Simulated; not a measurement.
Reactions of C2H9BClNSi (`BN(CC)[SiH2]Cl`).

Computed with an electronic-structure code on PBE0-D4/def2-TZVP structures; ΔE is electronic, products minus reactants. CCSD(T)/CBS adds triple-zeta CCSD(T) − MP2 to the extrapolated MP2 energy (def2 sets, frozen cores). This one scheme is used for every species. Elements past krypton have def2 core potentials. For In outer-core shells are correlated without core-valence functions, which leaves a few kJ/mol of doubt a bond. Each species was taken in one conformer, which may not be the lowest.

(1) Order these by ΔE at CCSD(T)/CBS, lowest first. (An estimate is asked.)
A. `BN(CC)[SiH2]Cl` + trifluoromethane → `FC(F)(F)[SiH2]Cl` + `BNCC`
B. `BN(CC)[SiH2]Cl` + `[NH2][InH][Cl]` → `C[CH2][In]([NH2])[Cl]` + `BN[SiH2]Cl`
C. `BN(CC)[SiH2]Cl` + `CO[SiH](F)S` → `CO[SiH](F)S[SiH2]Cl` + `BNCC`
D. `BN(CC)[SiH2]Cl` + `FC1N[SiH2]1` → `BN1[SiH2]C1F` + `CCN[SiH2]Cl`
E. `BN(CC)[SiH2]Cl` + `CN[SiH2]N` → `BN(C)[SiH2]N` + `CCN[SiH2]Cl`
F. `BN(CC)[SiH2]Cl` + CH₃OH → `CO[SiH2]Cl` + `BNCC`

Largest T1 diagnostic: 0.014, for `[NH2][InH][Cl]`.

Answers

(1) F (-13.5 kcal/mol), B (-11.3 kcal/mol), C (-5.0 kcal/mol), E (-1.3 kcal/mol), D (+1.3 kcal/mol), A (+20.8 kcal/mol).

Wall-clock times of runs on species here: PBE0-D4/def2-TZVP vibrational analysis (11 runs), 11 s to 3.5 min each. They ran on 2 to 4 threads of various AMD EPYC, Arm Neoverse and Intel Xeon processors (where recorded). Some shared hosts; development build.
